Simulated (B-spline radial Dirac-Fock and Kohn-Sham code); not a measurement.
## The Rf atom: differential elastic cross section for electrons at 101 eV

Method: relativistic (Dirac) partial waves in the static field of the Dirac-Fock atom with Furness-McCarthy exchange, without polarisation or absorption potentials. Computed with a B-spline atomic structure program. Below a few hundred eV the neglected polarisation potential matters, most of all at small angles.

```tsv
θ (°)	dσ/dΩ (a₀²/sr)	Sherman function
0	161	0.000
0.5	161	0.001
1	160	0.001
2	157	0.002
4	147	0.005
8	114	0.011
12	75.7	0.019
16	44.6	0.031
24	11.0	0.072
32	1.36	0.099
45	0.816	-0.442
60	0.629	-0.316
75	0.0775	0.888
90	0.225	0.313
105	0.110	-0.794
120	1.09	-0.110
135	0.949	-0.019
150	0.0634	0.126
165	3.10	-0.011
180	6.03	0.000
```

The total elastic cross section is 37.7 a₀², the first transport cross section 9.77 a₀² and the second, weighted with (3/2) sin²θ, 8.29 a₀². The mean deflection is ⟨1 − cos θ⟩ = 0.259, and 12 % of the collisions scatter beyond 90°.

On this grid of angles the cross section has minima near 75°, 105°, 150°, from interference among the few low partial waves with large phase shifts.
